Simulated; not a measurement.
Harmonic frequencies (cm⁻¹) at PBE0-D4/def2-TZVP from the program: 193, 377, 463, 545, 876, 986, 1088, 1262, 1298, 1412, 1464, 1466, 3022, 3129, 3173.

(1) Which molecule is it?
A. `[CH2]C(F)F`•
B. `[F][Al][O][SiH3]`•
C. `C[C](F)F`•
D. `[CH2][SiH3]`•

Answers

(1) C.

Wall-clock times of runs on species here: PBE0-D4/def2-TZVP vibrational analysis (4 runs), 43 to 71 s each. They ran on 2 threads of AMD EPYC 7R13 (where recorded). Some shared hosts; development build.
